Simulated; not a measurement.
The numbers below are computed, except where a source is named.
Q: These are the eigenvalues of the occupied orbitals of an atom or ion with whole-number occupations (eV). Level of theory: scalar-relativistic Kohn-Sham, PBE, spin-polarised, spherical densities, finite nucleus; Fermi nuclear charge, rms radius of each element as measured or else 0.836 A^(1/3) + 0.57 fm (a radial shooting solver on a logarithmic mesh with Libxc functionals).

orbital  eigenvalue
1s up     -136409.6
1s down   -136409.2
2s up     -26887.91
2s down   -26887.70
2p up     -21988.59
2p down   -21988.28
3s up     -7590.263
3s down   -7590.015
3p up     -6248.506
3p down   -6248.237
3d up     -5197.146
3d down   -5196.885
4s up     -2639.566
4s down   -2639.152
4p up     -2198.251
4p down   -2197.813
4d up     -1795.096
4d down   -1794.603
4f up     -1385.530
4f down   -1385.020
5s up     -1212.123
5s down   -1209.817
5p up     -1052.997
5p down   -1050.537

Which element is it, and in what charge state? The configuration may be excited. Open shells, if any, are filled with parallel spins first.

A: Z = 98, californium, charge +31: Cf31+ in [Kr] 4d10 4f14 5s2 5p5. The list shows which subshells hold electrons but not how many an open one holds; the 1s level, -5013 hartree, gives Z - s = 100.1 by -(Z - s)^2/2, which with screening and relativity narrows Z to a few neighbours, and the depths of the outer levels then fix element, charge and occupations together.

The calculation behind this took 0.28 s of wall time on one thread (processor not recorded).
